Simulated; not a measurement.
Values are calculated unless marked as measured or tabulated.
All-electron atom: Dy+ in [Kr] 4d10 4f10 5s2 5p5.5 6s1 7s0.5 (fractional occupations, a model configuration). Code: a radial shooting solver on a logarithmic mesh with Libxc functionals. Model: Dirac Kohn-Sham, BLYP, spin-unpolarised, spherical densities, finite nucleus; open shells fill j = l - 1/2 first; Fermi nuclear charge, rms radius 5.2218 fm.

Unscreened Slater integrals over Kohn-Sham orbitals (eV). Large and small components are both included.

| integral | value |
|---|---|
| F0(7s1/2,7s1/2) | 3.0944 |
| F0(7s1/2,6s1/2) | 3.8315 |
| G0(7s1/2,6s1/2) | 0.23304 |
| F0(7s1/2,4f7/2) | 4.2288 |
| G3(7s1/2,4f7/2) | 0.075452 |
| F0(7s1/2,4f5/2) | 4.2313 |
| G3(7s1/2,4f5/2) | 0.073599 |
| F0(6s1/2,6s1/2) | 7.0122 |
| F0(6s1/2,4f7/2) | 9.1085 |
| G3(6s1/2,4f7/2) | 0.38579 |
| F0(6s1/2,4f5/2) | 9.1203 |
| G3(6s1/2,4f5/2) | 0.37254 |
| F0(4f7/2,4f7/2) | 29.576 |
| F2(4f7/2,4f7/2) | 13.610 |
| F4(4f7/2,4f7/2) | 8.4561 |
| F6(4f7/2,4f7/2) | 6.0608 |
| F0(4f7/2,4f5/2) | 29.844 |
| F2(4f7/2,4f5/2) | 13.751 |
| F4(4f7/2,4f5/2) | 8.5472 |
| G2(4f7/2,4f5/2) | 13.719 |
| G4(4f7/2,4f5/2) | 8.5281 |
| G6(4f7/2,4f5/2) | 6.1135 |
| F0(4f5/2,4f5/2) | 30.117 |
| F2(4f5/2,4f5/2) | 13.898 |
| F4(4f5/2,4f5/2) | 8.6418 |

The run behind this took 0.19 s on one thread (processor not recorded).
